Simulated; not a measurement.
The gradient vanishes at this geometry of Sb(Me)3 (point group C3v).

```xyz
13

Sb    -0.0558     0.0271     1.1770
C      0.1720    -1.8262     0.0939
H      1.0961    -2.3180     0.4002
H      0.2024    -1.6342    -0.9795
H     -0.6653    -2.4877     0.3199
C      1.4922     1.0672     0.0901
H      2.4695     0.6909     0.3952
H      1.4444     2.1334     0.3151
H      1.3653     0.9173    -0.9830
C     -1.6704     0.7621    -0.0528
H     -2.5818     0.2049     0.1678
H     -1.4223     0.6470    -1.1089
H     -1.8460     1.8164     0.1650
```
Charge 0, spin multiplicity 1.

**Question.** A frequency calculation with PBE0/def2-TZVP with def2 ECPs, unrestricted follows. What does it show?

**Answer.** Minimum. Modes (cm⁻¹): 110, 122, 124, 170, 170, 184, 522, 524, 524, 698, 723, 723 (the lowest ones). No other multiplicity that converged ends lower. At this point <S²> = 0.00. Spin–orbit coupling is left out, which matters for heavy atoms.
